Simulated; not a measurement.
Results of a calculation; reference values are marked as such.
Sg XIV, 93 electrons, occupied as [Hg] 5f11 6p2 (not the ground configuration).

Level of theory: scalar-relativistic Kohn-Sham, PBEsol, spin-polarised, spherical densities, finite nucleus; open shells are filled with parallel spins first (spin-orbit coupling, left out, can overturn this in heavy ions); Fermi nuclear charge, rms radius 5.97 fm (estimated from 0.836 A^(1/3) + 0.57 fm) (a radial shooting solver on a logarithmic mesh with Libxc functionals).

Energy parts (hartree):
part                        energy
total                  -40394.3806
kinetic                 51179.4328
electron-nucleus      -104818.8299
Hartree                 13841.1459
exchange-correlation     -596.1295

Orbitals (lengths in bohr, moments of r in powers of bohr; r(90%) holds 90 % of the orbital's charge):
| orbital | occ. | eigenvalue (hartree) | r(90%) |
|---|---|---|---|
| 1s up | 1 | -6096.240 | 0.0205 |
| 1s down | 1 | -6096.233 | 0.0205 |
| 2s up | 1 | -1215.368 | 0.0719 |
| 2s down | 1 | -1215.363 | 0.0719 |
| 2p up | 3 | -949.4655 | 0.0734 |
| 2p down | 3 | -949.4585 | 0.0734 |
| 3s up | 1 | -326.7847 | 0.174 |
| 3s down | 1 | -326.7548 | 0.174 |
| 3p up | 3 | -255.1813 | 0.189 |
| 3p down | 3 | -255.1489 | 0.189 |
| 3d up | 5 | -206.3956 | 0.179 |
| 3d down | 5 | -206.3685 | 0.179 |
| 4s up | 1 | -96.35851 | 0.362 |
| 4s down | 1 | -96.33500 | 0.362 |
| 4p up | 3 | -73.10959 | 0.403 |
| 4p down | 3 | -73.08814 | 0.403 |
| 4d up | 5 | -54.51902 | 0.425 |
| 4d down | 5 | -54.49522 | 0.425 |
| 4f up | 7 | -36.47854 | 0.421 |
| 4f down | 7 | -36.44648 | 0.421 |
| 5s up | 1 | -29.79089 | 0.709 |
| 5s down | 1 | -29.70665 | 0.709 |
| 5p up | 3 | -22.13518 | 0.815 |
| 5p down | 3 | -22.03605 | 0.814 |
| 5d up | 5 | -15.48762 | 0.936 |
| 5d down | 5 | -15.37588 | 0.934 |
| 5f up | 7 | -9.25314 | 1.16 |
| 5f down | 4 | -9.12284 | 1.16 |
| 6s up | 1 | -11.12440 | 1.39 |
| 6s down | 1 | -10.96700 | 1.39 |
| 6p up | 2 | -8.81782 | 1.62 |
| 6p down | 0 | -8.65883 | 1.63 |

The highest occupied level is 6p up at -239.95 eV. The spin density at the nucleus is -150.74 e/bohr^3 (1s -17.10, 2s -0.37, 3s -30.34, 4s 31.86, 5s -85.49, 6s -49.31). The electron density at the nucleus is 2.338e+07 e/bohr^3 (large components only). Summed over all electrons, <r^2> = 23.64 bohr^2, which gives a Langevin (diamagnetic) susceptibility term of -18.7 x 10^-6 cm^3/mol. The density falls to 0.001 e/bohr^3 at r = 2.27 bohr. Spin moment in Bohr magnetons: 5.

The calculation behind this took 0.44 s (wall time) on one thread (processor not recorded).
